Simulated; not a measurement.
Correlation energies from several functionals, in hartree. Species: C4+ [He]; N3+ [He] 2s2; Ra [Rn] 7s2; Rn [Rn]; Sm26+ [Kr]. All-electron calculation, non-relativistic Kohn-Sham, PBE, spin-polarised, spherical densities, point nucleus. Program: a radial shooting solver on a logarithmic mesh with Libxc functionals. Every spin shell is full or empty, so the densities are truly spherical. Functionals are evaluated on that one density, not self-consistently.

| functional | C4+ | N3+ | Ra | Rn | Sm26+ |
|---|---|---|---|---|---|
| PW92 | -0.17277 | -0.29214 | -9.1827 | -8.9914 | -4.1406 |
| VWN5 | -0.17369 | -0.29344 | -9.2186 | -9.0269 | -4.1568 |
| PZ | -0.17217 | -0.29173 | -9.1939 | -9.0018 | -4.1479 |
| Wigner | -0.10707 | -0.20357 | -4.7333 | -4.6459 | -1.9864 |
| Chachiyo | -0.16975 | -0.28622 | -9.0854 | -8.8947 | -4.1042 |
| LYP | -0.050234 | -0.11995 | -4.7557 | -4.6683 | -1.9809 |
| P86 | -0.058157 | -0.11443 | -6.1086 | -5.9824 | -2.4624 |
| PW91 | -0.056918 | -0.11329 | -5.8198 | -5.7063 | -2.2854 |
| AM05 | -0.15058 | -0.25631 | -8.6623 | -8.4811 | -3.8509 |
| TPSS | -0.047842 | -0.10062 | -5.4257 | -5.3212 | -2.0546 |
| revTPSS | -0.050113 | -0.10539 | -5.4736 | -5.3668 | -2.0718 |
| SCAN | -0.042852 | -0.099984 | -5.4679 | -5.3452 | -2.0561 |
| Tao-Mo | -0.032532 | -0.077272 | -5.3085 | -5.2043 | -1.9797 |

Timing: 5 timed runs behind this took 0.12 to 0.46 s of wall time each (median 0.25 s), on one thread (processor not recorded).
